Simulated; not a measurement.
Start from `NB(F)[CH2][GeH3]` and change one atom or group to get `FB[CH2][GeH3]`.

PBE0-D4/def2-TZVP geometries, multiplicity 1. Each molecule was computed in one conformer, which needn't be the lowest.

Scalar relativity is left out up to krypton.

```csv
property,`NB(F)[CH2][GeH3]`
HOMO energy (PBE/def2-TZVPP) / eV,-6.74
LUMO energy (B3LYP/def2-TZVPP) / eV,0.21
HOMO–LUMO gap (PBE/def2-TZVPP) / eV,6.50
size of the dipole moment (PBE/def2-TZVPP) / D,2.24
LUMO energy (ωB97M-V/def2-TZVPP) / eV,1.88
HOMO–LUMO gap (B3LYP/def2-TZVPP) / eV,8.10
```

Give the same properties after the change, and the shifts. (Best estimate.)

The calculation gave: 
| property | `FB[CH2][GeH3]` | shift |
| --- | --- | --- |
| HOMO energy (PBE/def2-TZVPP) / eV | -7.31 | -0.57 |
| LUMO energy (B3LYP/def2-TZVPP) / eV | -0.94 | -1.15 |
| HOMO–LUMO gap (PBE/def2-TZVPP) / eV | 5.65 | -0.85 |
| size of the dipole moment (PBE/def2-TZVPP) / D | 1.40 | -0.84 |
| LUMO energy (ωB97M-V/def2-TZVPP) / eV | 1.20 | -0.68 |
| HOMO–LUMO gap (B3LYP/def2-TZVPP) / eV | 7.58 | -0.52 |

With PBE0 the HOMO falls by 0.61 eV and the LUMO falls by 1.21 eV, so the gap narrows by about 0.60 eV. PBE moves the HOMO by -0.57 eV and ωB97M-V by -0.56 eV. Dipoles are sizes alone; their direction can turn.

B3LYP here is the variant with VWN-RPA as its local correlation; programs differ in this.

Positive LUMOs are unbound, so they and the gaps depend on the basis.

Wall-clock times of runs on species here (10 to 12 atoms): PBE0-D4/def2-TZVPP single point (2 runs), 3.7 to 4.7 s each; B97M-V/def2-TZVPP single point, 8.5 s; wB97M-V/def2-TZVPP single point (2 runs), 12 to 18 s each; PBE0-D4/def2-TZVP relaxation (2 runs), 51 to 78 s each; PBE0-D4/def2-TZVP vibrational analysis, 2.4 min. They ran on 4 threads of Arm Neoverse V1 or virtual AMD Turin. The hosts were shared, and the program was a development build.
